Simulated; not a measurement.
Reaction (redistribution): `CCBBO` + `CSB[SiH3]` → `CCBSC` + `OBB[SiH3]`

Computed with an electronic-structure code on PBE0-D4/def2-TZVP structures; ΔE is electronic, products minus reactants. CCSD(T)/CBS adds triple-zeta CCSD(T) − MP2 to the extrapolated MP2 energy (def2 sets, frozen cores). DFT in def2-TZVPP. Each species was taken in one conformer, which may not be the lowest.

Task: Is it downhill or uphill in electronic energy at CCSD(T)/CBS, and by how much? (Estimate.)

Result: Computed: Nearly level: ΔE = -0.5 kJ/mol.

Task: What do these levels give: r2SCAN-D4, r2SCAN, PBE0, CCSD(T)/def2-TZVPP, HF/def2-QZVPP, CCSD/CBS(def2)? (Best estimate.)

Result: Computed: r2SCAN-D4 -0.6, r2SCAN -0.4, PBE0 0.2, CCSD(T)/def2-TZVPP -0.8, HF/def2-QZVPP -6.7, CCSD/CBS(def2) -2.1 kJ/mol.

Largest T1 diagnostic among the species: 0.015.

In def2-TZVPP, CCSD(T) changes the Hartree–Fock value by +6.0 kJ/mol (the triples alone add +1.6 kJ/mol) and MP2 changes it by +6.6 kJ/mol.

Wall times of runs on species here (10 to 14 atoms): PBE0-D4/def2-TZVPP single point (4 runs), 2.7 to 4.5 s each; CCSD(T)/def2-TZVPP single point (4 runs), 91 s to 8.9 min each. They ran on 2 to 4 threads of Arm Neoverse V1 or Arm Neoverse V2. The hosts were shared with other jobs. The program was a development build.
